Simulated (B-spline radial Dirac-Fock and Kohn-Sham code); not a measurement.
**How the settings move the core levels of Fr²⁺**

ΔSCF core binding energies without Breit or QED terms, calculated with a B-spline atomic structure program. Keys: rel is the Hamiltonian (dirac, or spin-free x2c and nr, where L3 and M5 stand for the whole 2p and 3d shells), method is hf or an exchange,correlation pair (spin-unpolarised, also for the hole states), nuc the nuclear model, radius_factor scales its radius, rmax is the box in bohr, h the logarithmic mesh step, order the B-spline order, points the quadrature points per cell, c_factor scales the speed of light, and damp, ndamp, maxit and tol steer the iteration. The run stops when the commutator error falls below 10·tol·max(1, Z/10), or the numerical noise floor, and the energy has settled to about 1e-8 Ha; the virial ratio is −V/T.

Base input:

```json
{"items": [{"Z": 87, "q": 2, "cfg": [[1, 0, 2], [2, 0, 2], [2, 1, 6], [3, 0, 2], [3, 1, 6], [3, 2, 10], [4, 0, 2], [4, 1, 6], [4, 2, 10], [4, 3, 14], [5, 0, 2], [5, 1, 6], [5, 2, 10], [6, 0, 2], [6, 1, 5]], "A": 223, "rrms": 5.6951, "do": "settings", "holes": ["K", "L3", "M5"],
  "settings": [{"rel": "dirac", "method": "hf", "nuc": "fermi", "radius_factor": 1.0, "rmax": 45.0, "h": 0.3, "order": 8, "points": 10, "c_factor": 1.0, "maxit": 60, "damp": 0.5, "ndamp": 3, "tol": 1e-08}]}]}
```

The ground state converged in 10 iterations, with total energy -24307.02589 Ha, virial ratio 1.84039 and highest orbital energy -29.88 eV. ΔSCF binding energies: K (1s) 101753.8 eV, L3 (2p3/2) 15097.1 eV, M5 (3d5/2) 3024.8 eV.

Changes from the base run:

```
                                          changed setting  Δ total energy (Ha)   Δ K (eV)  Δ L3 (eV)  Δ M5 (eV)  iterations
                rel = "nr"; radius_factor = 1.2; h = 0.18          +1832.05739  -11776.01    -125.60     +84.37          10
                                           c_factor = 0.9           -582.63697   +3802.41     +16.25     -24.05          10
                                              rmax = 25.0              0.00000       0.00       0.00       0.00          10
                                              tol = 1e-06              0.00000       0.00       0.00       0.00           8
                                                order = 9             -0.00011       0.00       0.00       0.00          10
                                               damp = 0.0              0.00000       0.00       0.00       0.00           9
method = "pw91,pw91"; nuc = "sphere"; radius_factor = 1.2                    ?          ?          ?          ?           ?
```

Q: What does the change method = "pw91,pw91"; nuc = "sphere"; radius_factor = 1.2 do?

A: The total energy moves by -9.15135 Ha and the binding energies by K +41.82 eV, L3 -50.36 eV, M5 -23.63 eV; the run takes 10 iterations.
